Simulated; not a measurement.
Input (B3LYP-D3(BJ)/def2-TZVP):

Input:
```yaml
crystal:
  periodic: [false, false, false]
  atoms:
    - {symbol: C, position_ang: [2.85041309, -0.04514987, -0.17742080]}
    - {symbol: C, position_ang: [1.50106530, 0.18653182, -0.72780453]}
    - {symbol: C, position_ang: [0.65435905, 1.01849959, 0.19024048]}
    - {symbol: C, position_ang: [-0.47961736, 0.66488229, 0.77432866]}
    - {symbol: C, position_ang: [-1.20809920, -0.63676532, 0.63706185]}
    - {symbol: C, position_ang: [-2.44485760, -0.47513805, -0.24825505]}
    - {symbol: H, position_ang: [3.44909419, -0.86164704, -0.53135481]}
    - {symbol: H, position_ang: [3.26828261, 0.62631532, 0.54673346]}
    - {symbol: H, position_ang: [1.57933617, 0.73079302, -1.68750109]}
    - {symbol: H, position_ang: [1.02383906, -0.76749295, -0.96630179]}
    - {symbol: H, position_ang: [1.05839419, 2.00414563, 0.38606144]}
    - {symbol: H, position_ang: [-0.98053173, 1.38708381, 1.40797778]}
    - {symbol: H, position_ang: [-1.52276269, -0.96934513, 1.62991678]}
    - {symbol: H, position_ang: [-0.55947240, -1.40675299, 0.21888520]}
    - {symbol: H, position_ang: [-3.11110761, 0.28041780, 0.16241557]}
    - {symbol: H, position_ang: [-2.15415705, -0.16633273, -1.25019459]}
    - {symbol: H, position_ang: [-2.98921998, -1.41454016, -0.31849978]}
basis:
  gaussian:
    orbitals: def2-TZVP
hamiltonian:
  xc: b3lyp
  dispersion: d3bj
magnetization: {spin_polarized: true, initial_magnetization: 1}
relax: {f_tol: 0.002, max_steps: 150}
```

Output:

```
Functional definition: B3LYP
integrals: 0.19 GiB planned
1564 factors; their error is unknown
0.34 GiB of the device are held for the grids
1.41 GiB of device memory are held for the factors and their scratch space
mean field: 1.76 GiB planned
mean field evaluation 1: about -6386.7655 eV, gradient 5.6e1 eV
mean field evaluation 2: about -6377.9384 eV, gradient 6.8e1 eV
mean field evaluation 4: about -6402.0341 eV, gradient 2.9e0 eV
mean field evaluation 8: about -6402.0702 eV, gradient 8.4e-2 eV
mean field evaluation 16: about -6402.0299 eV, gradient 6.2e-4 eV
mean field -6402.02985195 eV, -235.2702576076 hartree, gradient 5.4e-5 eV, S^2 0.754040; 0 other end points of the search recorded, 0 dependent functions left out
the calculation of the forces begins
reference -6402.03018306 eV, -235.2702697756 hartree; 24, 23 occupied and 228, 229 virtual orbitals, 1564 factors
relax step   1: F+E_penalty+E_count = -6402.62611709 eV  Δ(F+E_penalty+E_count) = +0.000e0 eV  max|allowed force component| = 2.404e-1 eV/Å  Δτ_max = 0.0000 Å  (35 SCF iters, accepted)
these checks for a lower state are left out or cut short: starts, cluster_reference, orbital_swaps, neighbouring_geometries, increment
integrals: 0.19 GiB planned
1564 factors; their error is unknown
0.34 GiB of the device are held for the grids
1.41 GiB of device memory are held for the factors and their scratch space
mean field: 1.75 GiB planned
mean field -6402.05085855 eV, -235.2710295858 hartree, gradient 2.4e-5 eV, S^2 0.754086; 0 other end points of the search recorded, 0 dependent functions left out
the calculation of the forces begins
reference -6402.05119215 eV, -235.2710418454 hartree; 24, 23 occupied and 228, 229 virtual orbitals, 1564 factors
relax step   2: F+E_penalty+E_count = -6402.64275995 eV  Δ(F+E_penalty+E_count) = -1.664e-2 eV  max|allowed force component| = 1.450e-1 eV/Å  Δτ_max = 0.0464 Å  (36 SCF iters, accepted)
these checks for a lower state are left out or cut short: starts, cluster_reference, orbital_swaps, neighbouring_geometries, increment
integrals: 0.19 GiB planned
1564 factors; their error is unknown
0.34 GiB of the device are held for the grids
1.41 GiB of device memory are held for the factors and their scratch space
mean field: 1.75 GiB planned
mean field evaluation 32: about -6402.0544 eV, gradient 5.5e-4 eV
mean field -6402.05439351 eV, -235.2711594930 hartree, gradient 2.0e-5 eV, S^2 0.754102; 0 other end points of the search recorded, 0 dependent functions left out
the calculation of the forces begins
reference -6402.05472762 eV, -235.2711717715 hartree; 24, 23 occupied and 228, 229 virtual orbitals, 1564 factors
relax step   3: F+E_penalty+E_count = -6402.64500196 eV  Δ(F+E_penalty+E_count) = -2.242e-3 eV  max|allowed force component| = 6.306e-2 eV/Å  Δτ_max = 0.0309 Å  (36 SCF iters, accepted)
these checks for a lower state are left out or cut short: starts, cluster_reference, orbital_swaps, neighbouring_geometries, increment
integrals: 0.19 GiB planned
1564 factors; their error is unknown
0.34 GiB of the device are held for the grids
1.41 GiB of device memory are held for the factors and their scratch space
mean field: 1.75 GiB planned
mean field -6402.05587515 eV, -235.2712139425 hartree, gradient 1.8e-5 eV, S^2 0.754112; 0 other end points of the search recorded, 0 dependent functions left out
the calculation of the forces begins
reference -6402.05620833 eV, -235.2712261865 hartree; 24, 23 occupied and 228, 229 virtual orbitals, 1564 factors
relax step   4: F+E_penalty+E_count = -6402.64612697 eV  Δ(F+E_penalty+E_count) = -1.125e-3 eV  max|allowed force component| = 8.122e-2 eV/Å  Δτ_max = 0.0414 Å  (34 SCF iters, accepted)
these checks for a lower state are left out or cut short: starts, cluster_reference, orbital_swaps, neighbouring_geometries, increment
integrals: 0.19 GiB planned
1564 factors; their error is unknown
[...]
mean field -6402.07028861 eV, -235.2717436275 hartree, gradient 2.2e-5 eV, S^2 0.754026; 0 other end points of the search recorded, 0 dependent functions left out
the calculation of the forces begins
reference -6402.07061953 eV, -235.2717557885 hartree; 24, 23 occupied and 228, 229 virtual orbitals, 1564 factors
relax step  21: F+E_penalty+E_count = -6402.66037980 eV  Δ(F+E_penalty+E_count) = -6.790e-5 eV  max|allowed force component| = 4.009e-2 eV/Å  Δτ_max = 0.0215 Å  (35 SCF iters, accepted)
these checks for a lower state are left out or cut short: starts, cluster_reference, orbital_swaps, neighbouring_geometries, increment
integrals: 0.19 GiB planned
1564 factors; their error is unknown
0.34 GiB of the device are held for the grids
1.40 GiB of device memory are held for the factors and their scratch space
mean field: 1.75 GiB planned
mean field -6402.07035402 eV, -235.2717460310 hartree, gradient 1.6e-5 eV, S^2 0.754023; 0 other end points of the search recorded, 0 dependent functions left out
the calculation of the forces begins
reference -6402.07068489 eV, -235.2717581903 hartree; 24, 23 occupied and 228, 229 virtual orbitals, 1564 factors
relax step  22: F+E_penalty+E_count = -6402.66046135 eV  Δ(F+E_penalty+E_count) = -8.155e-5 eV  max|allowed force component| = 2.105e-2 eV/Å  Δτ_max = 0.0080 Å  (37 SCF iters, accepted)
these checks for a lower state are left out or cut short: starts, cluster_reference, orbital_swaps, neighbouring_geometries, increment
integrals: 0.19 GiB planned
1564 factors; their error is unknown
0.34 GiB of the device are held for the grids
1.40 GiB of device memory are held for the factors and their scratch space
mean field: 1.75 GiB planned
mean field -6402.07038285 eV, -235.2717470907 hartree, gradient 1.6e-5 eV, S^2 0.754021; 0 other end points of the search recorded, 0 dependent functions left out
the calculation of the forces begins
reference -6402.07071357 eV, -235.2717592443 hartree; 24, 23 occupied and 228, 229 virtual orbitals, 1564 factors
relax step  23: F+E_penalty+E_count = -6402.66050024 eV  Δ(F+E_penalty+E_count) = -3.889e-5 eV  max|allowed force component| = 1.137e-2 eV/Å  Δτ_max = 0.0125 Å  (37 SCF iters, accepted)
these checks for a lower state are left out or cut short: starts, cluster_reference, orbital_swaps, neighbouring_geometries, increment
integrals: 0.19 GiB planned
1564 factors; their error is unknown
0.34 GiB of the device are held for the grids
1.40 GiB of device memory are held for the factors and their scratch space
mean field: 1.75 GiB planned
mean field -6402.07041079 eV, -235.2717481173 hartree, gradient 1.6e-5 eV, S^2 0.754021; 0 other end points of the search recorded, 0 dependent functions left out
the calculation of the forces begins
reference -6402.07074133 eV, -235.2717602646 hartree; 24, 23 occupied and 228, 229 virtual orbitals, 1564 factors
relax step  24: F+E_penalty+E_count = -6402.66051750 eV  Δ(F+E_penalty+E_count) = -1.726e-5 eV  max|allowed force component| = 3.358e-3 eV/Å  Δτ_max = 0.0126 Å  (36 SCF iters, accepted)
these checks for a lower state are left out or cut short: starts, cluster_reference, orbital_swaps, neighbouring_geometries, increment
integrals: 0.19 GiB planned
1564 factors; their error is unknown
0.34 GiB of the device are held for the grids
1.40 GiB of device memory are held for the factors and their scratch space
mean field: 1.74 GiB planned
mean field -6402.07049295 eV, -235.2717511367 hartree, gradient 1.6e-5 eV, S^2 0.754020; 0 other end points of the search recorded, 0 dependent functions left out
the calculation of the forces begins
reference -6402.07082336 eV, -235.2717632791 hartree; 24, 23 occupied and 228, 229 virtual orbitals, 1564 factors
relax step  25: F+E_penalty+E_count = -6402.66052730 eV  Δ(F+E_penalty+E_count) = -9.796e-6 eV  max|allowed force component| = 7.049e-3 eV/Å  Δτ_max = 0.0080 Å  (37 SCF iters, accepted)
these checks for a lower state are left out or cut short: starts, cluster_reference, orbital_swaps, neighbouring_geometries, increment
integrals: 0.19 GiB planned
1564 factors; their error is unknown
0.34 GiB of the device are held for the grids
1.40 GiB of device memory are held for the factors and their scratch space
mean field: 1.75 GiB planned
mean field evaluation 192: about -6402.1122 eV, gradient 5.0e-1 eV
mean field -6402.07056584 eV, -235.2717538152 hartree, gradient 1.6e-5 eV, S^2 0.754020; 0 other end points of the search recorded, 0 dependent functions left out
the calculation of the forces begins
reference -6402.07089617 eV, -235.2717659546 hartree; 24, 23 occupied and 228, 229 virtual orbitals, 1564 factors
relax step  26: F+E_penalty+E_count = -6402.66052937 eV  Δ(F+E_penalty+E_count) = -2.073e-6 eV  max|allowed force component| = 7.006e-3 eV/Å  Δτ_max = 0.0056 Å  (37 SCF iters, accepted)
these checks for a lower state are left out or cut short: starts, cluster_reference, orbital_swaps, neighbouring_geometries, increment
integrals: 0.19 GiB planned
1564 factors; their error is unknown
0.34 GiB of the device are held for the grids
1.40 GiB of device memory are held for the factors and their scratch space
mean field: 1.75 GiB planned
mean field -6402.07065071 eV, -235.2717569344 hartree, gradient 1.6e-5 eV, S^2 0.754020; 0 other end points of the search recorded, 0 dependent functions left out
the calculation of the forces begins
reference -6402.07098105 eV, -235.2717690742 hartree; 24, 23 occupied and 228, 229 virtual orbitals, 1564 factors
relax step  27: F+E_penalty+E_count = -6402.66053395 eV  Δ(F+E_penalty+E_count) = -4.581e-6 eV  max|allowed force component| = 5.387e-3 eV/Å  Δτ_max = 0.0035 Å  (37 SCF iters, accepted)
these checks for a lower state are left out or cut short: starts, cluster_reference, orbital_swaps, neighbouring_geometries, increment
integrals: 0.19 GiB planned
1564 factors; their error is unknown
0.34 GiB of the device are held for the grids
1.40 GiB of device memory are held for the factors and their scratch space
mean field: 1.74 GiB planned
mean field -6402.07064233 eV, -235.2717566262 hartree, gradient 1.6e-5 eV, S^2 0.754019; 0 other end points of the search recorded, 0 dependent functions left out
the calculation of the forces begins
reference -6402.07097271 eV, -235.2717687676 hartree; 24, 23 occupied and 228, 229 virtual orbitals, 1564 factors
relax step  28: F+E_penalty+E_count = -6402.66053555 eV  Δ(F+E_penalty+E_count) = -1.601e-6 eV  max|allowed force component| = 1.415e-3 eV/Å  Δτ_max = 0.0026 Å  (37 SCF iters, accepted)
these checks for a lower state are left out or cut short: starts, cluster_reference, orbital_swaps, neighbouring_geometries, increment
integrals: 0.19 GiB planned
1564 factors; their error is unknown
0.34 GiB of the device are held for the grids
1.40 GiB of device memory are held for the factors and their scratch space
mean field: 1.75 GiB planned
mean field -6402.07066542 eV, -235.2717574747 hartree, gradient 1.6e-5 eV, S^2 0.754019; 0 other end points of the search recorded, 0 dependent functions left out
the calculation of the forces begins
reference -6402.07099583 eV, -235.2717696172 hartree; 24, 23 occupied and 228, 229 virtual orbitals, 1564 factors
relax step  29: F+E_penalty+E_count = -6402.66053596 eV  Δ(F+E_penalty+E_count) = -4.109e-7 eV  max|allowed force component| = 1.939e-3 eV/Å  Δτ_max = 0.0026 Å  (37 SCF iters, accepted)
integrals: 0.19 GiB planned
1564 factors; their error is unknown
0.34 GiB of the device are held for the grids
1.40 GiB of device memory are held for the factors and their scratch space
mean field: 1.75 GiB planned
mean field evaluation 224: about -6402.0707 eV, gradient 6.8e-3 eV
mean field -6402.07066542 eV, -235.2717574747 hartree, gradient 1.6e-5 eV, S^2 0.754019; 1 other end points of the search recorded, 0 dependent functions left out
the calculation of the forces begins
reference -6402.07099583 eV, -235.2717696172 hartree; 24, 23 occupied and 228, 229 virtual orbitals, 1564 factors
Total energy: -6402.66086638 eV, -235.2934469600 hartree
Atom 0 at     2.876592    -0.079289    -0.092579 Å, force    -0.001852     0.000552    -0.001104 eV/Å
Atom 1 at     1.572033     0.198735    -0.756319 Å, force     0.001549     0.000034     0.000216 eV/Å
Atom 2 at     0.669453     1.073658     0.068943 Å, force     0.000956    -0.000704     0.001331 eV/Å
Atom 3 at    -0.483054     0.733500     0.641561 Å, force     0.000837    -0.000779     0.001939 eV/Å
Atom 4 at    -1.183345    -0.590509     0.585681 Å, force     0.000070     0.000703    -0.000783 eV/Å
Atom 5 at    -2.528936    -0.505213    -0.143838 Å, force    -0.000610    -0.000427    -0.000147 eV/Å
Atom 6 at     3.762854    -0.293358    -0.674068 Å, force     0.000759    -0.000107    -0.000558 eV/Å
Atom 7 at     2.930977    -0.179746     0.982610 Å, force    -0.000181    -0.000019     0.001051 eV/Å
Atom 8 at     1.754532     0.680750    -1.723976 Å, force    -0.000200    -0.000209    -0.000070 eV/Å
Atom 9 at     1.064131    -0.745326    -0.998745 Å, force    -0.000250    -0.000059    -0.000198 eV/Å
Atom 10 at     1.032726     2.086149     0.218636 Å, force    -0.000699     0.000371    -0.000773 eV/Å
Atom 11 at    -1.004815     1.500562     1.208965 Å, force    -0.000379     0.000291    -0.000726 eV/Å
Atom 12 at    -1.358524    -0.938821     1.609472 Å, force     0.000006     0.000271    -0.000154 eV/Å
Atom 13 at    -0.555029    -1.344593     0.109690 Å, force    -0.000152     0.000019    -0.000112 eV/Å
Atom 14 at    -3.181539     0.235575     0.323394 Å, force     0.000100     0.000104     0.000098 eV/Å
Atom 15 at    -2.386330    -0.210488    -1.185022 Å, force     0.000040    -0.000018     0.000018 eV/Å
Atom 16 at    -3.046768    -1.466084    -0.128115 Å, force     0.000005    -0.000023    -0.000029 eV/Å
Dipole moment:    -0.059216    -0.063865    -0.036744 e Å
```
